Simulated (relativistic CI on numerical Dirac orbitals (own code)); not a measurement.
# Inner-shell lines of V VI

Method of calculation: Dirac-Coulomb-Breit CI, KLI orbitals optimised for each configuration, a model potential for QED, unscaled Slater integrals (own radial code, finite nucleus).

CI space (outside the closed core 1s2 2s2 3s2 3p6): 2p6, 2p5.3d, 2p5.4s, 2p5.4d. Levels of other configurations are missing.

The table holds the strongest lines. The upper levels have an inner-shell vacancy. Auger decay, open to those above the ionisation limit, is not computed, and radiative decays to configurations outside the model are missing too. Absolute energies can be off by a few tenths of a per cent, and with unscaled integrals term splittings come out 10 to 25 % too wide, so close lines can change order. LS names give the leading component, which can be well under half, for lower levels too. Brackets number the levels in order of energy.

| E (eV) | Upper | Lower | A (s⁻¹) | gA (s⁻¹) |
| --- | --- | --- | --- | --- |
| 523.35 | 2p5.3d 3P°_1 [3] | 2p6 1S_0 [1] | 3.89e+10 | 1.17e+11 |
| 528.04 | 2p5.3d 3D°_1 [9] | 2p6 1S_0 [1] | 2.11e+12 | 6.32e+12 |
| 534.86 | 2p5.3d 1P°_1 [13] | 2p6 1S_0 [1] | 5.02e+12 | 1.51e+13 |
| 555.78 | 2p5.4s 1P°_1 [15] | 2p6 1S_0 [1] | 3.31e+10 | 9.92e+10 |
| 562.57 | 2p5.4s 3P°_1 [17] | 2p6 1S_0 [1] | 2.36e+10 | 7.08e+10 |
| 575.73 | 2p5.4d 3P°_1 [19] | 2p6 1S_0 [1] | 1.21e+10 | 3.64e+10 |
| 576.81 | 2p5.4d 1P°_1 [25] | 2p6 1S_0 [1] | 1.04e+12 | 3.13e+12 |
| 583.37 | 2p5.4d 3D°_1 [29] | 2p6 1S_0 [1] | 7.33e+11 | 2.20e+12 |

Time and hardware: the calculation behind this took 0.29 s on one thread (processor not recorded).
